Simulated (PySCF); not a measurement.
## Substituent effects on heavy-element NMR

GIAO PBE0/pcSseg-1 with x2c-TZVPall-2c (s decontracted) on the heavy atoms, X2C, PBE0-D3(BJ)/def2-SVP geometries, gas phase, PySCF. M is the heaviest atom of each compound, L the lightest kind of atom bonded to it; the spin change is spin–orbit less spin-free X2C; one conformer each, equivalent atoms averaged; a dash stands where the basis or a missing run makes a value unusable.

Known, with spin–orbit coupling:
```tsv
compound	M	σ(M), ppm	δ(M), ppm (reference)	L	σ(L), ppm	spin change at L, ppm	size of Vzz(M), au	ρ(M) less the first compound's, bohr⁻³
Hg(vinyl)2	Hg	11629	-781 (HgMe2)	C	3.7	-29.4	14.88	–
```

Order these by σ(Hg) at this level, least shielded first.
A. Hg(SiH3)2
B. Hg(OMe)2
C. HgMe2

Results:

A (10388 ppm), C (10856 ppm), B (13150 ppm).

All values:
```tsv
compound	M	σ(M), ppm	δ(M), ppm (reference)	L	σ(L), ppm	spin change at L, ppm	size of Vzz(M), au	ρ(M) less the first compound's, bohr⁻³
Hg(OMe)2	Hg	13150	-2319 (HgMe2)	O	254.4	-19.1	8.94	-30.6
HgMe2	Hg	10856	0 (HgMe2)	C	157.4	-29.2	15.03	-0.7
Hg(SiH3)2	Hg	10388	473 (HgMe2)	–	–	–	13.80	+1.6
```

Time and hardware: 8 timed runs behind this (inputs of 9 to 11 atoms) took 20 s to 5.1 min of wall time each (median 76 s), on one thread of various AMD EPYC, Arm Neoverse and Intel Xeon processors. The hosts were shared with other jobs.
